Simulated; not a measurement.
`C[CH](C)[Zn][Cl]` + `[CH3][Zn][TeH]` → `[CH3][Zn][Te]C` + `C[CH2][Zn][Cl]`  (substitution at a C–C bond)

Calculated with an electronic-structure code (gas phase, PBE0-D4/def2-TZVP geometries, no zero-point term in ΔE). CCSD(T)/CBS is the MP2 limit (def2-TZVPP, def2-QZVPP) plus CCSD(T) − MP2 in def2-TZVPP, frozen cores. DFT in def2-TZVPP. Elements past krypton have def2 core potentials. For Te outer-core shells are correlated without core-valence functions, which leaves a few kJ/mol of doubt a bond. Scalar relativity is left out up to krypton. One conformer a species, not always the lowest.

Question: Is it downhill or uphill in electronic energy at CCSD(T)/CBS, and by how much? (An estimate is asked.)

Answer: the program gave: Downhill: ΔE = -4.1 kJ/mol.

Question: What do these levels give: CAM-B3LYP-D4, PBE, HF/def2-SVP, HF/def2-TZVPP, MP2/def2-TZVPP, MP2/CBS(def2)? (Estimate.)

Answer: The calculation gave: CAM-B3LYP-D4 1.6, PBE -3.1, HF/def2-SVP 11.8, HF/def2-TZVPP 0.3, MP2/def2-TZVPP -2.6, MP2/CBS(def2) -7.4 kJ/mol.

Largest T1 diagnostic among the species: 0.013.

At CCSD(T), def2-SVP lies +23.1 kJ/mol from the extrapolated value and def2-TZVPP +4.8 kJ/mol. Leaving LDA and LC-ωPBE aside and taking each functional with its dispersion term where it has one, the values, not all of them listed here, spread over 8.2 kJ/mol, from BLYP-D4 to B97M-V. LDA lies +13.0 kJ/mol from PBE without D4. From BLYP to BHLYP (50 % exact exchange), in def2-TZVPP and without D4, ΔE moves by +6.8 kJ/mol.

Wall-clock times of runs on species here (7 to 12 atoms): BLYP-D4/def2-TZVPP single point (4 runs), 1.3 to 2.2 s each; PBE0-D4/def2-TZVPP single point (4 runs), 1.8 to 3.6 s each; B97M-V/def2-TZVPP single point (4 runs), 5.5 to 8 s each; PBE0-D4/def2-TZVP vibrational analysis (4 runs), 60 s to 3.1 min each. They ran on 4 threads of Arm Neoverse V2 or Intel Xeon Platinum 8488C. The hosts were shared, and the program was a development build.
